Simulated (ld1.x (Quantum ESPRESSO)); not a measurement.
Configuration tests for U (Z = 92) (TM)

* Element: U
* Generator: ld1.x (Quantum ESPRESSO) 7.5
* Type: norm-conserving Troullier–Martins (Kleinman–Bylander form)
* Functional: PBE
* Relativity: fully relativistic
* Frozen core: [Xe] 4f14 5d10 6s2
* Valence charge: 12
* Reference configuration: 5f3 6p6 6d1 7s2 7p0
* Partial waves: 6p (bound): rc 2.20 bohr; 6d (bound): rc 2.75 bohr; 5f (bound): rc 1.70 bohr; 7s (bound): rc 2.70 bohr
* Local potential: the s channel
* Core correction: none

Open shells are filled in proportion to 2j + 1 (rel_dist='average').

Energies are relative to the spin-unpolarised reference configuration 5f3 6p6 6d1 7s2 7p0; without spin polarisation the order of configurations can differ from experiment.

| valence configuration | charge | ΔE all-electron (eV) | error AE − PS (meV) |
| --- | --- | --- | --- |
| 5f3 6p6 6d1 7s0 7p0 | +2 | 18.763 | -0.5 |
| 5f3 6p6 6d0 7s0 7p0 | +3 | 36.876 | +11 |
| 5f4 6p6 6d1 7s0 7p0 | +1 | 8.137 | -277 |
| 5f3 6p6 6d1 7s0 7p1 | +1 | 10.622 | -413 |
| 5f2 6p6 6d2 7s1 7p0 | +1 | 9.122 | -65 |
| 5f2 6p6 6d1 7s2 7p0 | +1 | 8.292 | +43 |

Task: What are ΔE and the potential's error for 5f3 6p6 6d1 7s1 7p0?

Result: ΔE = 6.715 eV all-electron; the error (AE − PS) is +2.3 meV.

Levels in the configuration 5f2 6p6 6d1 7s2 7p0:

```
   level  all-electron (eV)  pseudo (eV)
5f j=5/2            -14.326      -13.997
5f j=7/2            -13.397      -13.069
6p j=1/2            -39.877      -39.631
6p j=3/2            -30.448      -30.184
6d j=3/2            -10.218       -9.984
6d j=5/2             -9.491       -9.261
7s j=1/2            -10.482      -10.401
```

Timing: the calculation behind this took 4 s of wall time on one thread (processor not recorded).
